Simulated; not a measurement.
Th+, configuration [Hg] 6p5.75 6d1 7s2 7d0.25 (fractional occupations, a model configuration).

Calculated with a radial shooting solver on a logarithmic mesh with Libxc functionals: scalar-relativistic Kohn-Sham, PBE, spin-unpolarised, spherical densities, finite nucleus; Fermi nuclear charge, rms radius 5.7848 fm.

Energy parts (hartree):
total: -26432.9718
kinetic: 30776.5490
electron-nucleus: -66599.0346
Hartree: 9842.4443
exchange-correlation: -452.9305

Orbitals (lengths in bohr, moments of r in powers of bohr; r(max) is where P^2 peaks; r(90%) holds 90 % of the orbital's charge):
| orbital | occ. | eigenvalue (hartree) | r(max) | <r> | <r^2> | r(90%) |
|---|---|---|---|---|---|---|
| 1s | 2 | -4039.471 | 0.008453 | 0.01410 | 0.0002786 | 0.0261 |
| 2s | 2 | -749.4418 | 0.04996 | 0.05924 | 0.004174 | 0.0924 |
| 2p | 6 | -627.6941 | 0.04243 | 0.05487 | 0.003689 | 0.0897 |
| 3s | 2 | -188.1116 | 0.1412 | 0.1528 | 0.02673 | 0.224 |
| 3p | 6 | -154.0961 | 0.1434 | 0.1565 | 0.02843 | 0.234 |
| 3d | 10 | -123.4717 | 0.1171 | 0.1422 | 0.02364 | 0.220 |
| 4s | 2 | -47.55620 | 0.3150 | 0.3318 | 0.1242 | 0.475 |
| 4p | 6 | -36.42732 | 0.3355 | 0.3565 | 0.1442 | 0.515 |
| 4d | 10 | -24.85065 | 0.3390 | 0.3706 | 0.1581 | 0.549 |
| 4f | 14 | -12.45667 | 0.2963 | 0.3702 | 0.1610 | 0.576 |
| 5s | 2 | -10.74312 | 0.6600 | 0.6976 | 0.5436 | 0.985 |
| 5p | 6 | -7.35110 | 0.7326 | 0.7847 | 0.6907 | 1.12 |
| 5d | 10 | -3.68701 | 0.8339 | 0.9281 | 0.9779 | 1.35 |
| 6s | 2 | -2.01917 | 1.410 | 1.528 | 2.602 | 2.16 |
| 6p | 5.75 | -1.18126 | 1.669 | 1.852 | 3.843 | 2.65 |
| 7s | 2 | -0.40081 | 3.299 | 3.643 | 14.80 | 5.19 |
| 6d | 1 | -0.39153 | 2.315 | 2.777 | 8.833 | 4.15 |
| 7p | 0 | -0.23908 | 4.214 | 4.741 | 25.17 | 6.82 |
| 7d | 0.25 | -0.10197 | 7.174 | 8.040 | 72.69 | 11.7 |

The highest occupied level is 7d at -2.775 eV. The configuration is held as typed, so some empty levels lie below it. Summed over all electrons, <r^2> = 104.4 bohr^2, which gives a Langevin (diamagnetic) susceptibility term of -82.6 x 10^-6 cm^3/mol.

Cost: the calculation behind this needed 0.2 s (wall time) on one thread (processor not recorded).
